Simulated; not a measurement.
Reactions of CH3AuO (`C[O][Au]`).

Isolated molecules relaxed with PBE0-D4/def2-TZVP; ΔE leaves out vibrations. CCSD(T)/CBS is the MP2 limit (def2-TZVPP, def2-QZVPP) plus CCSD(T) − MP2 in def2-TZVPP, frozen cores. This one scheme is used for every species, atoms too. DFT in def2-TZVPP. Open shells (•) are unrestricted, without spin–orbit coupling. Spin–orbit coupling would lower the free atoms: a little for C, O. Elements past krypton have def2 core potentials. Bonds to Au, Br, Sb are less sure, by a few kJ/mol each and by 10 to 20 or more in all where they break to atoms, as the def2 sets lack core-valence functions. Scalar relativity is left out up to krypton. One conformer a species, not always the lowest.

```json
{"reaction": "`C[O][Au]` + HBr → `[Br][Au]` + CH₃OH", "CCSD(T)/CBS(def2) (kJ/mol)": "?"}
{"reaction": "`C[O][Au]` → `[CH2]` (triplet) + `[OH][Au]`", "CCSD(T)/CBS(def2) (kJ/mol)": "377"}
{"reaction": "`C[O][Au]` + H–F → `[F][Au]` + CH₃OH", "CCSD(T)/CBS(def2) (kJ/mol)": "?"}
{"reaction": "`C[O][Au]` + H₂ → `[AuH]` + CH₃OH", "CCSD(T)/CBS(def2) (kJ/mol)": "-145"}
{"reaction": "`C[O][Au]` → Au• + `C[O]`•", "CCSD(T)/CBS(def2) (kJ/mol)": "192"}
{"reaction": "`C[O][Au]` → Au• + C• + 3 H• + O•", "CCSD(T)/CBS(def2) (kJ/mol)": "1864"}
{"reaction": "`C[O][Au]` + `C#CC[SiH3]` → `C#CC[SiH2]C` + `[OH][Au]`", "CCSD(T)/CBS(def2) (kJ/mol)": "-104"}
{"reaction": "`C[O][Au]` + H₂O → `[OH][Au]` + CH₃OH", "CCSD(T)/CBS(def2) (kJ/mol)": "3"}
{"reaction": "`C[O][Au]` + `[SH][SbH2]` → `C[S][SbH2]` + `[OH][Au]`", "CCSD(T)/CBS(def2) (kJ/mol)": "?"}
{"reaction": "`C[O][Au]` + HCl → `[Cl][Au]` + CH₃OH", "CCSD(T)/CBS(def2) (kJ/mol)": "-129"}
```

(1) Fill in the missing values. (An estimate is asked.)

Largest T1 diagnostic: 0.033, for `C[O][Au]`, so its coupled-cluster energy is less sure.

Results:

(1) The program gave: `C[O][Au]` + HBr → `[Br][Au]` + CH₃OH: -167.7 kJ/mol; `C[O][Au]` + H–F → `[F][Au]` + CH₃OH: +14.8 kJ/mol; `C[O][Au]` + `[SH][SbH2]` → `C[S][SbH2]` + `[OH][Au]`: -43.3 kJ/mol.

Wall times of runs on species here (2 to 13 atoms): PBE0-D4/def2-TZVPP single point (18 runs), 0.05 to 6 s each on 2 to 4 threads; PBE0-D4/def2-TZVP relaxation (18 runs), 0.15 to 77 s each on 2 to 4 threads; CCSD(T)/def2-QZVPP single point (12 runs), 0.15 to 87 s each on 2 threads, plus one NVIDIA H100 GPU for 2 of the runs; MP2/def2-QZVPP single point (6 runs), 5.5 to 27 s each on 2 to 4 threads. They ran on various AMD EPYC and Arm Neoverse processors (where recorded). Some hosts and some GPUs were shared, so the times are rough. The program was a development build.
